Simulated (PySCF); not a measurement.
C3H4ClF, singlet, at a GFN2-xTB geometry. Base run: CCSD(T)/cc-pVDZ in PySCF.

The PySCF input:
```python
from pyscf import gto, scf, cc

mol = gto.M(
    atom='''
C    -2.37130806   -0.36752349    0.03597479
C    -0.93221824   -0.68950247    0.26273411
C     0.06557179    0.11847253   -0.05039640
F    -0.12648298    1.32269719   -0.61032377
Cl    1.73379927   -0.22003539    0.19662401
H    -2.81883934   -1.11641530   -0.61566339
H    -2.48550712    0.61257885   -0.41740450
H    -2.90762499   -0.38702941    0.98346579
H    -0.69654221   -1.64148670    0.71003288
''',
    basis='cc-pvdz',
    verbose=4,
    max_memory=1800,
)

mf = scf.RHF(mol)
mf.kernel()

mycc = cc.CCSD(mf, frozen=9)
mycc.kernel()
et = mycc.ccsd_t()
print('E(CCSD(T)) = %.10f' % (mycc.e_tot + et))
```

The base run was repeated with changes; each row names its change, and settings that it needs were set with it.

```csv
change,ΔE vs base (mEh),MP2 correlation (Eh),CC correlation without the perturbative part (Eh),basis functions
base,0.000,-0.72765,-0.77041,94
method = mp2,___,-0.72765,-,94
method = cisd,148.6,-,-,94
method = ccsd,22.573,-0.72765,-0.77041,94
```

**Question.** Complete the blanks.

**Answer.** 
- method = mp2, ΔE vs base (mEh): 65.329
